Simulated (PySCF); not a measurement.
## How the method moves the adiabatic energies of losing or gaining an electron of `C[Si+](C)C` ([C3H9Si]+)

All levels share the PBE0-D3(BJ)/def2-SVP structures and the PBE0-D3(BJ)/def2-SVP thermal terms; only the single-point energies (PySCF) change. Values are adiabatic energies of losing or gaining an electron (0 K, eV).

```csv
level,recombination energy to the radical,time
HSE06/ma-def2-TZVP,6.24,75 s
PBE0-D3(BJ)/ma-def2-TZVP,6.25,–
BP86-D3(BJ)/ma-def2-TZVP,6.29,61 s
PBE0-D3(BJ)/aug-pcseg-1,6.31,28 s
PBE0-D3(BJ)/ma-def2-SVP,6.32,16 s
PBE0-D3(BJ)/def2-SV(P),6.33,9.1 s
```

Times are wall times for all single points of a level on 1 thread of Arm Neoverse V1, a shared host; the dash marks the run that also made the structures. BP86, HSE06 ran on a slower path of this set-up, which computes the density-fitting integrals anew in every SCF cycle while the other levels store them. So the times needn't show the usual order of cost, and those levels read slower than they are.

The spread: 0.09 eV, from 6.24 to 6.33.
